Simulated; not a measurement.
All-electron atom: Mn I in [Ar] 3d4 4s1.5 4p1.5 (fractional occupations, a model configuration).

Calculated with a radial shooting solver on a logarithmic mesh with Libxc functionals: scalar-relativistic Kohn-Sham, SCAN, spin-polarised, spherical densities, finite nucleus; open shells are filled with parallel spins first; meta-GGA in the generalised Kohn-Sham scheme; Fermi nuclear charge, rms radius 3.7057 fm.

Energy parts (eV):
part                      energy
total                 -31523.810
kinetic                31873.728
electron-nucleus      -75077.100
Hartree                13099.883
exchange-correlation   -1420.322

Orbitals (lengths in bohr, moments of r in powers of bohr; r(max) is where P^2 peaks):
orbital,occ.,eigenvalue (eV),<r^4>,r(max),<r^2>,<r>
1s up,1,-6460.473,0.00006423,0.03988,0.004992,0.06092
1s down,1,-6460.401,0.00006423,0.03988,0.004992,0.06092
2s up,1,-762.4296,0.01486,0.2322,0.09205,0.2791
2s down,1,-759.7627,0.01468,0.2320,0.09155,0.2784
2p up,3,-645.4536,0.01157,0.1886,0.07523,0.2473
2p down,3,-643.4240,0.01139,0.1884,0.07472,0.2465
3s up,1,-99.0378,1.075,0.7334,0.8175,0.8425
3s down,1,-92.9304,1.100,0.7347,0.8268,0.8474
3p up,3,-66.1175,1.501,0.7484,0.9301,0.8897
3p down,3,-60.1031,1.548,0.7510,0.9437,0.8961
3d up,4,-15.4584,5.782,0.7434,1.516,1.085
4s up,1,-8.7445,124.0,2.288,8.713,2.754
4s down,0.5,-5.6684,184.7,2.464,10.47,3.012
4p up,1.5,-3.5551,357.0,2.841,14.33,3.507

The highest occupied level is 4p up at -3.555 eV. The electron density at the nucleus is 1.325e+04 e/bohr^3 (large components only). Summed over all electrons, <r^2> = 49.42 bohr^2, which gives a Langevin (diamagnetic) susceptibility term of -39.1 x 10^-6 cm^3/mol. The spin density at the nucleus is 3.497 e/bohr^3 (1s 0.004, 2s -2.611, 3s 1.730, 4s 4.373). The density falls to 0.001 e/bohr^3 at r = 4.84 bohr. Spin moment in Bohr magnetons: 6.

Empty levels of this run are not shown, since the potential may be unsettled where no density lies.

Cost: the calculation behind this took 1.6 s of wall time on one thread (processor not recorded).
